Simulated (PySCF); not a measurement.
## How methods differ on the electron affinity of Po

Po- [Xe] 4f14 5d10 6s2 6p5 (2P) → Po [Xe] 4f14 5d10 6s2 6p4 (3P), as a difference of total energies. Calculation: PySCF 2.14, in aug-cc-pVDZ-PP with ECP60MDF; a scalar-relativistic core potential. Correlated levels: valence: 5s2 5p6 5d10 frozen. The calculations carry no spin-orbit coupling.

| method | electron affinity (eV) |
| --- | --- |
| UHF | 0.941 |
| MP2 (valence) | 1.571 |
| SCS-MP2 (valence) | 1.556 |
| CCSD (valence) | 1.586 |
| CCSD(T) (valence) | 1.621 |
| CCSDT (valence) | 1.627 |

**Question.** How much does correlation contribute at CCSD(T) (valence)?

**Answer.** 1.621 − (0.941) = 0.680 eV, measured against UHF.

Spin-orbit coupling is strong in these open shells (close to jj coupling). The scalar numbers leave it out and a first-order estimate fails, so it can dominate the gap to the real levels.
